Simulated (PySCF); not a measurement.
# Telling isomers of C₄H₁₁N₃Si₂ apart by NMR

No solvent model, one computed conformer, no relativistic terms, one averaged value for each set of equivalent atoms. GFN2-xTB structure; σ from GIAO-PBE0/pcSseg-1; PySCF 2.14.

References, each an isolated molecule treated in the same way: 1H and 13C vs TMS. Where no couplings were computed, multiplicities follow the n + 1 count of equivalent neighbours, and m marks all less simple cases (inequivalent or close neighbours, rings, F or P nearby). Shifts are as computed. Against solution values, carbons near 30 ppm lie about +3 ppm off and those near 130 ppm about +5 ppm (rms about the fit 2.1 ppm; single classes can miss by 10 ppm). Of 1328 compounds with measured shifts, 309 miss one by over three times the rms of a fit or turn the order of signals round; such compounds aren't used in these exercises. Signals without a measured value on file couldn't be tested in this way; 1H shifts scatter by 0.2 ppm about their fit, and single ones miss by 0.5 ppm.

(1) Tabulate the signals of `C[SiH](C)n1nncc1[SiH3]`, `CN([SiH3])[SiH2]/N=C/CC#N`, `C[SiH](C)n1ncc([SiH3])n1` and their relative energies.

(2) What is the quickest way to tell C[SiH](C)n1nncc1[SiH3] from C[SiH](C)n1ncc([SiH3])n1?

(3) What is the quickest way to tell C[SiH](C)n1nncc1[SiH3] from CN([SiH3])[SiH2]/N=C/CC#N?

(4) What is the quickest way to tell CN([SiH3])[SiH2]/N=C/CC#N from C[SiH](C)n1ncc([SiH3])n1?

Results:

(1) 
```json
{"SMILES": "C[SiH](C)n1nncc1[SiH3]", "carbon types": "1×C 1×CH 2×CH3", "δC": "147.5, 133.4, -0.4", "δH": "7.98 (s, 1H), 5.66 (sept, 1H), 4.61 (s, 3H), 0.64 (d, 6H)", "E rel. (kcal/mol)": "3.5"}
{"SMILES": "CN([SiH3])[SiH2]/N=C/CC#N", "carbon types": "1×C 1×CH 1×CH2 1×CH3", "δC": "166.8, 118.9, 33.5, 32.9", "δH": "8.52 (t, 1H), 5.16 (s, 2H), 4.67 (s, 3H), 3.25 (d, 2H), 3.08 (s, 3H)", "E rel. (kcal/mol)": "8.1"}
{"SMILES": "C[SiH](C)n1ncc([SiH3])n1", "carbon types": "1×C 1×CH 2×CH3", "δC": "149.6, 141.1, -1.4", "δH": "8.09 (s, 1H), 5.57 (sept, 1H), 4.56 (s, 3H), 0.61 (d, 6H)", "E rel. (kcal/mol)": "0.0"}
```

Energies are electronic energies at PBE0/pcSseg-1 on these geometries, without zero-point or thermal terms, each for the one conformer computed, which needn't be the lowest.

(2) Both give the same number of carbon signals, with the same numbers of each carbon type, so the positions decide. The first has a substituted aromatic carbon next to a ring nitrogen (C) at 133.4 ppm, the second a substituted aromatic carbon next to a ring nitrogen (C) at 141.1 ppm. Their most deshielded carbons lie at 147.5 and 149.6 ppm.

(3) Count the carbon signals: 3 against 4. The first has a methyl carbon bonded to Si (CH3) at -0.4 ppm, the second an sp3 CH2 α to a nitrile at 32.9 ppm. Their most deshielded carbons lie at 147.5 and 166.8 ppm. In the proton spectra the most deshielded non-exchanging signals are 7.98 (s, 1H) and 8.52 (t, 1H).

(4) Count the carbon signals: 4 against 3. The first has an sp3 CH2 α to a nitrile at 32.9 ppm, the second a methyl carbon bonded to Si (CH3) at -1.4 ppm. Their most deshielded carbons lie at 166.8 and 149.6 ppm. In the proton spectra the most deshielded non-exchanging signals are 8.52 (t, 1H) and 8.09 (s, 1H).

Cost: 3 timed runs behind this (PBE0/pcSseg-1 NMR shielding; inputs of 20 atoms) took 1.7 to 2 min of wall time each, on one thread of Arm Neoverse N1 (where recorded). Some hosts were shared, so the times are rough.
